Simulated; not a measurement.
The same group exchange along the group B, Ga, In.

Computed with an electronic-structure code on PBE0-D4/def2-TZVP structures; ΔE is electronic, products minus reactants. CBS: MP2 limit from def2 TZ/QZ plus the TZ coupled-cluster correction, frozen cores. This one scheme is used for every species. Functionals use def2-TZVPP. B3LYP here is the variant with VWN-RPA as its local correlation; programs differ in this. Elements past krypton have def2 core potentials. For Br, Ga, In outer-core shells are correlated without core-valence functions, which leaves a few kJ/mol of doubt a bond. Scalar relativity is left out up to krypton. One conformer a species, not always the lowest.

| reaction | ωB97M-V (kJ/mol) | r2SCAN-D4 (kJ/mol) | ωB97X-V (kJ/mol) | B3LYP-D4 (kJ/mol) | CCSD(T)/CBS(def2) (kJ/mol) |
| --- | --- | --- | --- | --- | --- |
| `COB(S)OC` + `C[SiH2]Br` → `C[SiH](C)Br` + `COB(O)S` | -104 | -104 | -98 | -97 | -104 |
| `C[O][Ga]([SH])[O]C` + `C[SiH2]Br` → `C[SiH](C)Br` + `C[O][Ga]([OH])[SH]` | -112 | -112 | -106 | -104 | -113 |
| `C[O][In]([SH])[O]C` + `C[SiH2]Br` → `C[SiH](C)Br` + `C[O][In]([OH])[SH]` | -115 | -113 | -109 | -107 | -115 |

Largest T1 diagnostic: 0.016, for `C[O][In]([OH])[SH]`.

Wall-clock times of runs on species here: PBE0-D4/def2-TZVP vibrational analysis (3 runs), 42 s to 2.4 min each. They ran on 2 to 4 threads of AMD EPYC 7R13 or Intel Xeon at 2.6 GHz (where recorded), plus one NVIDIA H100 GPU for one of the runs. Some shared hosts and GPUs; development build.
